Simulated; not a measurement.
Mo(C6H5CCH)(CO)3 (C11H6MoO3). Total charge 0; singlet. Geometry PBE-D4/def2-SVP, basis def2-TZVP.

Cartesian coordinates in Å:
```
Mo 0.366 0.839 0.217
C -0.270 -1.416 -0.202
C 0.465 -2.612 0.050
C 1.071 -3.659 0.245
C -1.149 -0.861 0.786
C -1.923 0.312 0.504
C -1.778 0.974 -0.742
C -0.894 0.443 -1.742
C -0.129 -0.716 -1.467
H 1.623 -4.571 0.426
H -1.237 -1.361 1.759
H -2.595 0.718 1.272
H -2.343 1.893 -0.944
H -0.781 0.958 -2.706
H 0.569 -1.113 -2.215
C 0.740 1.223 2.116
O 0.937 1.430 3.249
C 0.701 2.751 -0.127
O 0.873 3.885 -0.349
C 2.307 0.545 0.004
O 3.447 0.337 -0.135
```

| run | HOMO (eV) | LUMO (eV) |
| --- | --- | --- |
| A | -6.87 | -1.15 |
| B | -5.40 | -2.83 |
| C | -5.51 | -2.75 |
| D | -7.99 | -0.16 |
| E | -5.39 | -2.68 |
| F | -6.20 | -2.08 |

In the def2 sets Mo takes a core potential; there is no spin–orbit coupling. Single mean-field runs in def2-TZVP are fitted with def2-universal-jkfit.

Q: The runs used B97M-V, BHLYP, PBE, PBE0, r2SCAN, ωB97M-V. Estimate which is which.

A: A BHLYP (50 % exact exchange); B PBE (0 % exact exchange); C r2SCAN (0 % exact exchange); D ωB97M-V (range-separated); E B97M-V (0 % exact exchange); F PBE0 (25 % exact exchange). Exact exchange lowers occupied and raises empty levels; among semilocal functionals meta-GGAs tend to open the gap a little, and such runs are hard to tell apart. The gap grows from 2.56 eV (PBE) to 7.83 eV (ωB97M-V).

Cost: 6 timed runs behind this (inputs of 21 atoms) took 2.6 to 11 s of wall time each (median 5 s), on one NVIDIA H100 GPU, with 2 threads of AMD EPYC 7R13. For example: PBE-D4/def2-TZVP single point, 2.7 s; B97M-V/def2-TZVP single point, 8.5 s; wB97M-V/def2-TZVP single point, 11 s. This isn't a like-for-like benchmark. The hosts and some GPUs were shared, so the times are rough. The program was a development build.
